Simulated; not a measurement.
The curium ion Cm+, 95 electrons, occupied as [Rn] 5f7 7s2.

All-electron calculation, scalar-relativistic Kohn-Sham, BLYP, spin-polarised, spherical densities, point nucleus; open shells are filled with parallel spins first (spin-orbit coupling, left out, can overturn this in heavy ions). Program: a radial shooting solver on a logarithmic mesh with Libxc functionals.

Energy parts (Ry):
part                        energy
total                  -62454.1300
kinetic                 75038.0370
electron-nucleus      -159482.2511
Hartree                 23012.8135
exchange-correlation    -1022.7294

Orbitals (lengths in bohr, moments of r in powers of bohr; r(max) is where P^2 peaks; r(90%) holds 90 % of the orbital's charge):
orbital  occ.  eigenvalue (Ry)    r(max)       <r^4>  r(90%)
1s down     1        -9481.568  0.007486   1.547e-07  0.0238
1s up       1        -9481.567  0.007486   1.547e-07  0.0238
2s up       1        -1802.867   0.04511  0.00002074  0.0840
2s down     1        -1802.866   0.04511  0.00002074  0.0840
2p up       3        -1472.461   0.03909  0.00001985  0.0830
2p down     3        -1472.459   0.03909  0.00001985  0.0830
3s up       1        -461.9966    0.1281   0.0007306   0.204
3s down     1        -461.9358    0.1281   0.0007305   0.204
3p up       3        -371.3035    0.1321   0.0009045   0.215
3p down     3        -371.2394    0.1321   0.0009043   0.215
3d up       5        -298.2244    0.1082   0.0007024   0.203
3d down     5        -298.1741    0.1082   0.0007022   0.203
4s up       1        -121.2181    0.2846     0.01444   0.427
4s down     1        -121.1783    0.2846     0.01444   0.427
4p up       3        -91.67321    0.3065     0.02057   0.467
4p down     3        -91.64019    0.3065     0.02056   0.467
4d up       5        -63.89006    0.3092     0.02552   0.495
4d down     5        -63.85343    0.3092     0.02548   0.495
4f up       7        -35.09693    0.2662     0.02745   0.505
4f down     7        -35.03845    0.2663     0.02734   0.504
5s up       1        -28.11660    0.5851      0.2470   0.864
5s down     1        -27.92426    0.5841      0.2444   0.862
5p up       3        -18.81497    0.6530      0.4138   0.985
5p down     3        -18.56573    0.6514      0.4092   0.982
5d up       5         -9.54523    0.7325      0.8158    1.17
5d down     5         -9.24905    0.7299      0.8112    1.17
6s up       1         -4.78103     1.229       5.698    1.90
6s down     1         -4.51209     1.234       6.009    1.92
6p up       3         -2.53138     1.475       14.36    2.39
6p down     3         -2.33879     1.493       15.94    2.46
5f up       7         -1.15598    0.9190       6.621    1.92
5f down     0         -0.87139    0.9187       9.129    2.05
7s up       1         -0.78036     3.032       259.9    4.96
7s down     1         -0.74916     3.113       287.7    5.09

The highest occupied level is 7s down at -10.193 eV. The configuration is held as typed, so some empty levels lie below it. Summed over all electrons, <r^2> = 78.46 bohr^2, which gives a Langevin (diamagnetic) susceptibility term of -62.1 x 10^-6 cm^3/mol. The density falls to 0.001 e/bohr^3 at r = 4.81 bohr. For comparison, the ionisation energy in NIST's Atomic Spectra Database is 12.4 eV (semi-empirical). In exact Kohn-Sham theory the highest level is minus the ionisation energy, but local and semilocal functionals leave it too shallow, through self-interaction and a potential that decays too fast; potentials with the right tail come closer.

Time and hardware: the run behind this took 0.32 s (wall time) on one thread (processor not recorded).
